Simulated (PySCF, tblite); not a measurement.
Isomers of C3H11FSi2. Calculated harmonic vibrations of the isolated species, GFN2-xTB (tblite), most abundant isotopes, no scaling. This tight-binding method is rough: wavenumbers can miss measured ones by several per cent, in bad cases by 10 to 20. Modes of hydrogen on silicon can be 10 to 20 % off. One conformer each.

Electronic energies: PBE0/pcSseg-1 single points on the GFN2-xTB geometries (PySCF, gas phase).

```csv
SMILES,"electronic energy, lowest = 0 (kJ/mol)"
FCCC([SiH3])[SiH3],228.0
C[SiH2][C@H](F)C[SiH3],203.7
C[C@H](F)C([SiH3])[SiH3],210.6
CC[Si@H](F)[SiH2]C,0.0
FC[SiH2]CC[SiH3],231.3
```

**Question.** How do GFN2-xTB zero-point energies change the relative energies?

**Answer.** 
| SMILES | ZPE (kJ/mol) | of it from modes above 1550 cm⁻¹ | electronic (kJ/mol) | with ZPE, lowest = 0 (kJ/mol) | lowest mode (cm⁻¹) | rings |
| --- | --- | --- | --- | --- | --- | --- |
| CC[Si@H](F)[SiH2]C | 338.7 | 183.5 | 0.0 | 0.0 | 9i | 0 |
| C[SiH2][C@H](F)C[SiH3] | 323.7 | 175.0 | 203.7 | 188.7 | 43 | 0 |
| C[C@H](F)C([SiH3])[SiH3] | 321.2 | 170.3 | 210.6 | 193.2 | 62 | 0 |
| FCCC([SiH3])[SiH3] | 322.6 | 169.1 | 228.0 | 211.9 | 59 | 0 |
| FC[SiH2]CC[SiH3] | 325.3 | 173.7 | 231.3 | 218.0 | 44 | 0 |

The zero-point energies span 17.5 kJ/mol, from `C[C@H](F)C([SiH3])[SiH3]` to `CC[Si@H](F)[SiH2]C`. Slightly imaginary modes are left out of the zero-point energy: `CC[Si@H](F)[SiH2]C` 9.3i cm⁻¹. The order is unchanged.

**Question.** And how do the electronic energies of GFN2-xTB itself compare?

**Answer.** `CC[Si@H](F)[SiH2]C` 0.0; `C[SiH2][C@H](F)C[SiH3]` 153.1; `C[C@H](F)C([SiH3])[SiH3]` 118.1; `FCCC([SiH3])[SiH3]` 136.3; `FC[SiH2]CC[SiH3]` 168.7 kJ/mol, lowest = 0. Against the energies above, taken from the same isomer `CC[Si@H](F)[SiH2]C`, the largest difference is 92.5 kJ/mol.

**Question.** What do entropy and thermal enthalpy add at 298.15 K and 1 bar (rigid rotor, harmonic oscillator, one conformer each)?

**Answer.** 
```csv
SMILES,point group,symmetry number,S (J/(mol K)),H − H(0) (kJ/mol),ZPE + H − H(0) − TS (kJ/mol)
C[SiH2][C@H](F)C[SiH3],C1,1,419.7,29.87,228.4
C[C@H](F)C([SiH3])[SiH3],C1,1,400.7,28.58,230.4
FCCC([SiH3])[SiH3],C1,1,399.6,28.06,231.5
FC[SiH2]CC[SiH3],C1,1,422.3,29.46,228.9
```

Not tabulated: `CC[Si@H](F)[SiH2]C` (lowest mode only 9i cm⁻¹).

Wall-clock times with 17 atoms in the input: PBE0/pcSseg-1 NMR shielding in PySCF (5 runs), 22 to 42 s each. They ran on one thread of various Arm Neoverse processors. Each time covers all that its run computed. The hosts were shared with other jobs, which can slow a run.
